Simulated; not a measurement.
```yaml
crystal:
  periodic: [false, false, false]
  atoms:
    - {symbol: K, position_ang: [-1.001829, -1.772754, -3.238958]}
    - {symbol: F, position_ang: [-1.867573, -2.286167, -1.027302]}
    - {symbol: K, position_ang: [0.400198, -3.105097, -0.125347]}
    - {symbol: F, position_ang: [0.643088, -3.410483, 2.267743]}
    - {symbol: F, position_ang: [1.250581, -2.336424, -2.472106]}
    - {symbol: K, position_ang: [-1.672236, 0.016271, -0.115046]}
    - {symbol: F, position_ang: [0.827194, -0.479189, 0.585376]}
    - {symbol: K, position_ang: [0.598265, -1.191026, 3.082881]}
    - {symbol: K, position_ang: [1.800075, -0.000777, -1.764488]}
    - {symbol: F, position_ang: [1.904940, 2.433308, -1.087534]}
    - {symbol: K, position_ang: [1.259398, 1.975550, 1.287627]}
    - {symbol: F, position_ang: [0.022766, 1.237249, 3.382191]}
    - {symbol: F, position_ang: [-0.696207, 0.633739, -2.518543]}
    - {symbol: K, position_ang: [-0.383786, 3.018155, -1.779639]}
    - {symbol: F, position_ang: [-1.220959, 2.510352, 0.548307]}
    - {symbol: K, position_ang: [-1.863928, 2.757291, 2.974850]}
basis:
  gaussian: {orbitals: def2-TZVP, initial_orbitals: start.molden}
total_charge: -1
magnetization: {spin_polarized: true, initial_magnetization: 1}
hamiltonian: {xc: pbe0, dispersion: d4}
scf: {omitted_lower_state_checks: [starts]}
output: {orbitals: {seedname: orbitals}}
```

The file start.molden holds the orbitals of an earlier run on this structure, at another level or in another basis.

```sh
$ dft run in.yaml --threads 4 --pin off --events-out ev --progress --plain --max-ram 6963MiB
```

(1) Does this run fit into the memory that it is given?

Results:

(1) No. It has 512 basis functions, and the program plans for 13 GiB where 7 GiB are given.

The PBE0-D4/def2-TZVP single point behind this (16 atoms in its input) lasted 14 s of wall time on 4 threads of Intel Xeon Platinum 8581C. The host was shared, and the program was a development build.
